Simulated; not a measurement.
Fr44+, configuration [Kr] 4d7. All-electron calculation, scalar-relativistic Kohn-Sham, exchange-only LDA, spin-polarised, spherical densities, point nucleus; open shells are filled with parallel spins first (spin-orbit coupling, left out, can overturn this in heavy ions). Program: a radial shooting solver on a logarithmic mesh with Libxc functionals.

Unscreened Slater integrals over Kohn-Sham orbitals (hartree). They are taken over the spin-up orbitals.

| integral | value |
|---|---|
| F0(4d,4d) | 2.6390 |
| F2(4d,4d) | 1.3431 |
| F4(4d,4d) | 0.91523 |
| F0(4d,4p) | 2.6319 |
| F2(4d,4p) | 1.3459 |
| G1(4d,4p) | 1.6713 |
| G3(4d,4p) | 1.0717 |
| F0(4d,4s) | 2.6895 |
| G2(4d,4s) | 1.3401 |
| F0(4p,4p) | 2.6325 |
| F2(4p,4p) | 1.3686 |
| F0(4p,4s) | 2.6884 |
| G1(4p,4s) | 1.8065 |
| F0(4s,4s) | 2.7506 |

Derived for the open shells (J is the average intra-shell exchange parameter used in DFT+U). 4d: Racah B = F2/49 - 5 F4/441 = 0.01703 hartree, C = 35 F4/441 = 0.07264 hartree, C/B = 4.26, F4/F2 = 0.681, J = (F2 + F4)/14 = 0.1613 hartree.

Timing: the run behind this took 0.2 s of wall time on one thread (processor not recorded).
